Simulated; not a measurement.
A set of 12 reactions (redistribution), with CCSD(T)/CBS values in kJ/mol:

```csv
reaction,ΔE
`N[SiH](F)CF` + `[F][SbH][SiH3]` → `N[SiH2]CF` + `[F][Sb]([F])[SiH3]`,104.2
`[F][AlH][SbH2]` + `CBBO` → `O[BH][AlH][F]` + `C[BH][SbH2]`,58.7
`ClB(Cl)Br` + `[CH3][Al]([SH])[Br]` → `CB(Cl)Br` + `[SH][Al]([Cl])[Br]`,-91.6
`[NH2][Mg][Br]` + `C[N](C)[Ge][OH]` → `C[N](C)[Mg][NH2]` + `[OH][Ge][Br]`,97.9
`C[O][SnH]([Cl])[S]C` + `[SiH3][O][Sn][Cl]` → `C[O][SnH]([Cl])[Cl]` + `C[S][Sn][O][SiH3]`,15.3
`[F][Ge]([F])([F])[SeH]` + `F[CH2][SnH3]` → `[F][GeH]([F])[SeH]` + `F[CH2][SnH2][F]`,0.4
`[F][AlH][SbH2]` + `[BH2][AlH][CH2]OC` → `CO[CH2][AlH][F]` + `[BH2][AlH][SbH2]`,-12.1
`[SiH3][GeH3]` + `O=[C]1[CH2][Al]1[OH]` → `[OH][GeH2][SiH3]` + `O=[C]1[CH2][AlH]1`,128.8
`NB([SeH])CO` + `O[Si](Cl)(Cl)Cl` → `NB(O)CO` + `Cl[Si](Cl)(Cl)[SeH]`,1.7
`C=C(O)[SiH2]C=O` + `[SiH3]BCl` → `O=C[SiH2]Cl` + `C=C(O)B[SiH3]`,-34.8
`COC(=N)[SiH2]F` + `[F][SnH3]` → `F[SiH2]F` + `CO[C](=N)[SnH3]`,-70.5
`B[AsH]C[SiH3]` + `OCBF` → `B[AsH]CO` + `FBC[SiH3]`,-9.8
```

Computed with an electronic-structure code on PBE0-D4/def2-TZVP structures; ΔE is electronic, products minus reactants. CCSD(T)/CBS adds triple-zeta CCSD(T) − MP2 to the extrapolated MP2 energy (def2 sets, frozen cores). This one scheme is used for every species. DFT in def2-TZVPP. B3LYP here is the variant with VWN-RPA as its local correlation; programs differ in this. def2 core potentials past Kr. For As, Br, Ge, Mg, Sb, Se, Sn outer-core shells are correlated without core-valence functions, which leaves a few kJ/mol of doubt a bond. Scalar relativity is left out up to krypton. One conformer a species, not always the lowest.

(1) Give the mean, mean absolute and largest difference (level minus CCSD(T)/CBS, kJ/mol) for: PBE-D4, r2SCAN-D4, PBE0-D4, ωB97X-V, B2PLYP, PBE, r2SCAN, B3LYP, HF/def2-TZVPP, SCS-MP2/def2-TZVPP, CCSD/def2-TZVPP, HF/def2-QZVPP, MP2/def2-QZVPP, MP2/CBS(def2). (Best estimate.)

The largest T1 diagnostic in the set is 0.021, for `O=[C]1[CH2][AlH]1` (customary mark 0.02).

CCSD(T)/CBS is a level of theory with its own doubt, and the functionals carry their triple-zeta basis error, so these figures describe this set and don't rank the functionals.

## Answers

(1) The calculation gave: 
```tsv
level	mean	mean absolute	largest
PBE-D4	0.6	7.5	18.6
r2SCAN-D4	2.2	4.1	12.8
PBE0-D4	1.1	4.2	9.4
ωB97X-V	0.7	2.8	10.0
B2PLYP	0.0	2.3	-4.7
PBE	-0.1	7.9	15.7
r2SCAN	2.0	4.2	12.2
B3LYP	-1.3	4.3	-12.4
HF/def2-TZVPP	-1.8	8.4	-29.2
SCS-MP2/def2-TZVPP	0.6	4.2	10.4
CCSD/def2-TZVPP	1.3	4.7	13.3
HF/def2-QZVPP	-2.2	7.9	-28.7
MP2/def2-QZVPP	0.9	2.4	-6.5
MP2/CBS(def2)	0.4	1.6	-4.1
```

Wall-clock times of runs on species here (4 to 13 atoms): PBE-D4/def2-TZVPP single point (47 runs), 0.55 to 6 s each on 2 to 4 threads, plus one NVIDIA H100 GPU for 2 of the runs; wB97X-V/def2-TZVPP single point (47 runs), 1.4 to 15 s each on 2 to 4 threads, plus one NVIDIA H100 GPU for 2 of the runs; MP2/def2-QZVPP single point (43 runs), 3.6 to 56 s each on 2 to 4 threads, plus one NVIDIA H100 GPU for 2 of the runs; PBE0-D4/def2-TZVP vibrational analysis (38 runs), 4.1 s to 3.2 min each on 2 to 4 threads. They ran on various AMD EPYC, Arm Neoverse and Intel Xeon processors (where recorded). Some hosts and some GPUs were shared, and the program was a development build.
